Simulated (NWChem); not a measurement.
System: AlH$_{3}$OCl$_{2}$; SMILES of its parts O.[Cl][AlH][Cl]

```xyz
7

Al    -0.1065    -0.6945     0.0000
H     -0.4209    -2.2331     0.0000
Cl     0.5924     0.2120    -1.8074
Cl     0.5924     0.2120     1.8074
O     -1.8301     0.2900     0.0000
H     -1.8477     0.8667    -0.7817
H     -1.8477     0.8667     0.7817
```
Atoms are numbered in this order, from 1.

Geometry: optimised at PBE0/def2-SVP.

Symmetry labels are those of Cs in the frame above (b1 and b2, or b-type labels, depend on it).

Task: List the 4 lowest vertical singlet excitations and the 4 lowest triplet ones from BHandHLYP/def2-SVP, full TDDFT (NWChem).

Result: 
| state | energy (eV) | oscillator strength | symmetry | leading excitation (squared amplitude) |
|---|---|---|---|---|
| S1 | 8.02 | 0.024 | a' | HOMO → LUMO (0.81) |
| S2 | 8.08 | 0.003 | a" | HOMO−1 → LUMO (0.96) |
| S3 | 8.36 | 0.001 | a" | HOMO−2 → LUMO (0.81) |
| S4 | 8.46 | 0.103 | a' | HOMO → LUMO+1 (0.63) |
| T1 | 7.57 | spin-forbidden | a' | HOMO → LUMO+1 (0.83) |
| T2 | 7.74 | spin-forbidden | a' | HOMO → LUMO (0.83) |
| T3 | 7.96 | spin-forbidden | a" | HOMO−1 → LUMO (0.89) |
| T4 | 8.08 | spin-forbidden | a" | HOMO−2 → LUMO (0.78) |
